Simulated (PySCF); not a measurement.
One ligand Y is varied and pulled off as a radical: Zn(OCH3)1–Y. Gas-phase values, no solvent. One relaxed conformer stands for each flexible species; it need not be the lowest. Multiplicities are imposed; where one is given, others were not computed. Strings in code marks are SMILES.

These are PySCF with PBE-D3(BJ)/def2-TZVP // BP86-D3(BJ)/def2-SVP values and carry that method's errors. All candidates: neutral, multiplicity 1. 

```
Property         Result
-------------  --------
HOMO           -6.26 eV
HOMO–LUMO gap   3.92 eV
LUMO           -2.35 eV
```

**Question.** Which member has these values?
A) [Zn(OCH3)(Cl)]
B) [Zn(OCH3)2]
C) [Zn(OCH3)(SH)]
D) [Zn(OCH3)(CH3)]

**Answer.** A, [Zn(OCH3)(Cl)]. The others give [Zn(OCH3)(SH)]: -6.05 eV, 4.10 eV, -1.95 eV; [Zn(OCH3)2]: -5.78 eV, 3.72 eV, -2.06 eV; [Zn(OCH3)(CH3)]: -5.63 eV, 4.50 eV, -1.13 eV
